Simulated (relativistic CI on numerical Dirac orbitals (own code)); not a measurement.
# Es: what numerical and physical settings do to a radial Dirac CI calculation

Reference input:

```
atom Es  Z=99  charge=0  electrons=99
nucleus A=252  rms_radius_fm=5.8505
hamiltonian dirac-coulomb  breit=on  qed=on  c_scale=1
orbitals kli  potential=per-configuration
slater_scale 1
correlation none
mixing on
grid step=0.0125 r_max=323.6
scf mixing=0.4 start=green max_iterations=150 tolerance=2e-08 node_fill=0.05
configurations
  [Rn] 5f11 7s2
end
```

Computed lowest total energy -33868.29243 Ha, first excitation 10211.5 cm⁻¹, 19 SCF steps. Runs with settings changed; * marks those that are bad on purpose:

```tsv
Changed	Outcome	Lowest level	ΔE (Ha)	First excitation (cm⁻¹)	SCF steps	Message
Breit term off	converged	5f¹¹ ⁴I°15/2	-49.3	10091.6	19	
SCF mixing 0.9, start potential thomas-fermi, node fill of the KLI weights 0.5	converged	5f¹¹ ⁴I°15/2	0.06	9679.0	33	
nuclear radius 5.2654 fm, SCF tolerance 1e-06, node fill of the KLI weights 0.5	converged	5f¹¹ ⁴I°15/2	-4.8	9678.2	37	
SCF mixing 0.2	converged	5f¹¹ ⁴I°15/2	-1.64e-09	10211.5	66	
grid step 0.3 *	not converged				84	SCF of 1s2 2s2 2p6 3s2 3p6 3d10 4s2 4p6 4d10 4f14 5s2 5p6 5d10 5f11 6s2 6p6 7s2 did not converge
SCF mixing 0.001 *	not converged				95	SCF of 1s2 2s2 2p6 3s2 3p6 3d10 4s2 4p6 4d10 4f14 5s2 5p6 5d10 5f11 6s2 6p6 7s2 did not converge
```

With so few configurations and no correlation, terms lie too far apart (by 10 to 50 % near neutrality), their order can be wrong, and levels of other configurations are missing.
